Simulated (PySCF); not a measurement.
## Static response to an electric field

Species: cyclo-(Cl2SnCH2)2, C2H4Cl4Sn2.
Geometry (PBE0-D3(BJ)/def2-SVP, Å), atoms numbered from 1 in this order:
```
atom  x, y, z in Å
Sn1   -1.4191   -0.0230   -0.5120
Cl2   -2.2541    1.4932   -2.0839
Cl3   -3.0853   -1.5292    0.1369
C4    -0.4158    0.9401    1.1515
Sn5    1.4392    0.0116    0.5185
Cl6    2.2786   -1.5033    2.0898
Cl7    3.1001    1.5220   -0.1332
C8     0.4352   -0.9559   -1.1421
H9    -0.7620    0.6000    2.1382
H10   -0.4157    2.0384    1.1054
H11    0.4329   -2.0538   -1.0870
H12    0.7816   -0.6230   -2.1311
```

Level: wB97X-D/def2-SVPD (PySCF), static field, nuclei fixed, core orbitals frozen in the response. The polarisability tensor in these axes (au):

```
x   187.34   6.64  19.35
y     6.64 141.27 -15.87
z    19.35 -15.87 139.98
```

Q: Give the principal values, the mean and the anisotropy Δα = √{½[(α1 − α2)² + (α2 − α3)² + (α1 − α3)²]}.

A: Principal values 119.51, 154.82 and 194.26 au; mean 156.20 au = 23.15 Å³ = 25.75 × 10⁻⁴⁰ C²·m²/J; Δα = 64.77 au (41 % of the mean).

Q: What is the dipole moment?

A: 0.01 D; point group D2h allows none, and the residue is numerical.

Q: What depolarisation ratio follows for Rayleigh scattering of linearly polarised light, taking the static tensor?

A: ρ = 3Δα²/(45ᾱ² + 4Δα²) = 12584.2/(1097889 + 16778.9) = 0.0113.

Q: Along which axes do the principal values lie, and how far do the nuclei extend along each?

A: Largest value along (0.94, 0.02, 0.33), where the nuclei span 5.80 Å; middle along (0.19, 0.78, -0.59), 3.95 Å; least along (-0.27, 0.62, 0.74), 4.38 Å. The strongest response lies along the longest span, while the other two are in reverse order.

Q: Find the Langevin capture rate constant for NH4+ (18.034 u) meeting this molecule (407.711 u), k = 2.342 × 10⁻⁹ cm³/s × √(α in Å³ / reduced mass in u).

A: The reduced mass is 17.27 u, so k = 2.71 × 10⁻⁹ cm³/s.

One conformer (not necessarily the lowest) at the PBE0-D3(BJ)/def2-SVP geometry, without solvent, vibrations or thermal averaging. Atoms past krypton carry effective core potentials; spin–orbit coupling is left out.

The TDDFT wB97X-D/def2-SVPD run behind this (12 atoms in its input) needed 11 min of wall time on one thread of Intel Xeon at 2.5 GHz, with a peak memory of 1.5 GiB. The host was shared with other jobs, which can slow a run.
